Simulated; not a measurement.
`C#C[SiH](OC)OC` + HI → `CO[SiH](I)OC` + `C#C`  (ligand exchange at the Si–C bond)

Gas-phase electronic energies from the program, PBE0-D4/def2-TZVP geometries. CCSD(T)/CBS is the MP2 limit (def2-TZVPP, def2-QZVPP) plus CCSD(T) − MP2 in def2-TZVPP, frozen cores. This one scheme is used for every species. Functionals use def2-TZVPP. Elements past krypton have def2 core potentials. For I outer-core shells are correlated without core-valence functions, which leaves a few kJ/mol of doubt a bond. Each species was taken in one conformer, which may not be the lowest.

```
       level  ΔE (kJ/mol)
     PBE0-D4        -57.6
HF/CBS(def2)        -49.3
```

Question: What does CCSD(T)/CBS give? (Best estimate.)

Answer: Computed: -58.2 kJ/mol. The listed levels differ from it by 0.6, 8.9 kJ/mol.

Largest T1 diagnostic among the species: 0.013.

The D4 term adds −4.2 kJ/mol with B3LYP and −1.9 kJ/mol with PBE0; it sums over pairs of atoms, weighted by their polarisabilities, and B3LYP, whose exchange is more repulsive, gets the larger term.

B3LYP here is the variant with VWN-RPA as its local correlation; programs differ in this.

CCSD(T)/CBS has its own doubt, a few kJ/mol and more with outer-core shells, so smaller differences from it don't rank the levels.

Wall times of runs on species here (2 to 15 atoms): PBE0-D4/def2-TZVPP single point (4 runs), 0.35 to 5.5 s each on 2 threads, plus one NVIDIA H100 GPU for 2 of the runs; PBE0-D4/def2-TZVP relaxation (4 runs), 2 to 36 s each on 2 threads, plus one NVIDIA H100 GPU for 2 of the runs. The processor was AMD EPYC 7R13 (where recorded). Some hosts and some GPUs were shared, and the program was a development build.
